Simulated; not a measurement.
Db3+, 102 electrons, occupied as [Hg] 5f14 6p4 6d2 7s2 (not the ground configuration). All-electron calculation, Dirac Kohn-Sham, XLYP, spin-unpolarised, spherical densities, point nucleus; open shells fill j = l - 1/2 first. Program: a radial shooting solver on a logarithmic mesh with Libxc functionals.

Spin-orbit splittings of the eigenvalues, e(l+1/2) - e(l-1/2), with zeta = 2 splitting/(2l+1) and mean radii in bohr:

\begin{tabular}{lrrrrr}
shell & occ. & splitting (eV) & zeta (eV) & <r> j=l-1/2 & <r> j=l+1/2 \\ \hline
2p & 6 & 7596 & 5064 & 0.03588 & 0.04810 \\
3p & 6 & 1810 & 1207 & 0.1110 & 0.1328 \\
3d & 10 & 331.9 & 132.8 & 0.1136 & 0.1197 \\
4p & 6 & 502.0 & 334.7 & 0.2530 & 0.2937 \\
4d & 10 & 85.88 & 34.35 & 0.2862 & 0.2974 \\
4f & 14 & 24.52 & 7.007 & 0.2782 & 0.2835 \\
5p & 6 & 135.8 & 90.53 & 0.5281 & 0.6120 \\
5d & 10 & 19.70 & 7.882 & 0.6597 & 0.6870 \\
5f & 14 & 3.395 & 0.9701 & 0.8754 & 0.8989 \\
6p & 4 & 24.12 & 16.08 & 1.200 & 1.436 \\
6d & 2 & 1.969 & 0.7876 & 1.893 & 1.987 \\
6f & 0 & 0.09124 & 0.02607 & 4.007 & 4.053 \\
7p & 0 & 3.932 & 2.621 & 2.904 & 3.371 \\
7d & 0 & 0.4091 & 0.1637 & 4.489 & 4.616 \\
\end{tabular}

Timing: the run behind this took 0.36 s on one thread (processor not recorded).
